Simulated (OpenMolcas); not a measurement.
Cu2+ (d9) in a complex was computed by SS-CASPT2, IPEA 0.25 Eh, imaginary shift 0.2 Eh with the d shell active (OpenMolcas, ANO-RCC-VDZP on the metal). Its lowest spin-free states, and all those of the highest spin:

```tsv
2S+1	Degeneracy	E (cm-1)
2	3	0
2	2	7140
```

Problem. Is the site octahedral, tetrahedral or cube-like, axial, or of lower symmetry?

Solution. The states with 2S+1 = 2 have orbital degeneracies 3, 2. Threefold states need a cubic site. For d9 at this spin an octahedron puts the twofold E below the threefold T2 and a tetrahedron or cube puts the threefold T2 below the twofold E, so the site is a tetrahedron or a cube, which this pattern cannot tell apart. The first gap at this spin, 7140 cm-1, is |10Dq| in ligand-field theory. The run had Cu2+ with 4 ligands (cyanide (C-bound)) in tetrahedral coordination (Td) at 1.95 Å. A charge of +0.5 e stands 3.2 Å behind each ligand. Ligand basis ANO-RCC-VDZP.

Roots that are degenerate in the reference are averaged as groups; the widest CASPT2 spread within a group is 41 cm-1 (the 3-fold group of multiplicity 2 near 0 cm-1 above the lowest state of its run). Shifts and gaps below about the spread of the groups concerned are not significant. Over all roots computed the reference weight is 0.65; a low but even weight reflects the number of correlated electrons. An orbital triplet at a regular site is open to Jahn-Teller coupling, which can distort the site and quench the lowest spin-orbit gaps and is left out. A single d shell leaves out the double-shell effect, which counts most for late 3d ions, where the CASPT2 field can be off either way by tens of per cent. Ligand-to-metal charge-transfer states are missing. With one d shell and no ligand orbital active, 10Dq can be off by tens of per cent for divalent 3d ions, low with halides held by bare charges and at times high in hosts. No π* orbital is active, which lowers the field, and the bond length is a model value, so 10Dq can be off either way by tens of per cent, and charge-transfer states below the high d-d states are missing. Free-ion shares, where given, are those of the reference states; single-state CASPT2 does not remix them. No measured value stands beside these numbers; the geometry is a model, was not optimised and need not be the one that this ion takes.

Cost: the OpenMolcas run behind this (9 atoms in its input) took 51 s of wall time on one thread of Arm Neoverse V1. Launch command: `OMP_NUM_THREADS=1 MOLCAS_MEM=2457 MOLCAS_PROJECT=a pymolcas a.inp > a.log`. The machine was shared with other jobs.
